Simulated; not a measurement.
Reaction (ligand exchange at a Ge–C bond): `[GeH3][C]#[C][GeH3]` + `OC(F)(F)F` → `FC(F)(F)[O][GeH3]` + `C#[C][GeH3]`

Isolated molecules relaxed with PBE0-D4/def2-TZVP; ΔE leaves out vibrations. CCSD(T)/CBS adds triple-zeta CCSD(T) − MP2 to the extrapolated MP2 energy (def2 sets, frozen cores). DFT in def2-TZVPP. B3LYP here is the variant with VWN-RPA as its local correlation; programs differ in this. For Ge outer-core shells are correlated without core-valence functions, which leaves a few kJ/mol of doubt a bond. Scalar relativity is left out up to krypton. Each species was taken in one conformer, which may not be the lowest.

Q: Is it downhill or uphill in electronic energy at CCSD(T)/CBS, and by how much? (An estimate is asked.)

A: Computed: Downhill: ΔE = -14.0 kJ/mol.

Q: What do these levels give: PBE0-D4, CAM-B3LYP-D4, B2PLYP, PBE-QIDH, B3LYP, HF/CBS(def2)? (Best estimate.)

A: the program gave: PBE0-D4 -9.4, CAM-B3LYP-D4 -21.7, B2PLYP -16.6, PBE-QIDH -9.2, B3LYP -18.2, HF/CBS(def2) -24.2 kJ/mol.

Largest T1 diagnostic among the species: 0.012.

In def2-TZVPP, CCSD(T) changes the Hartree–Fock value by +10.1 kJ/mol (the triples alone add +1.3 kJ/mol) and MP2 changes it by +12.1 kJ/mol. Leaving LDA and LC-ωPBE aside and taking each functional with its dispersion term where it has one, the values, not all of them listed here, spread over 12.7 kJ/mol, from CAM-B3LYP-D4 to HSE06-D4.

Wall times of runs on species here (6 to 10 atoms): HSE06-D4/def2-TZVPP single point, 1.9 s on 2 threads; LC-wPBE/def2-TZVPP single point (2 runs), 2.4 to 2.8 s each on 4 threads; PBE0-D4/def2-TZVP relaxation (4 runs), 9.5 to 54 s each on 2 to 4 threads; PBE0-D4/def2-TZVP vibrational analysis (4 runs), 60 s to 3.1 min each on 2 to 4 threads. They ran on Arm Neoverse V1 or Arm Neoverse V2 (where recorded). Some hosts were shared, and the program was a development build.
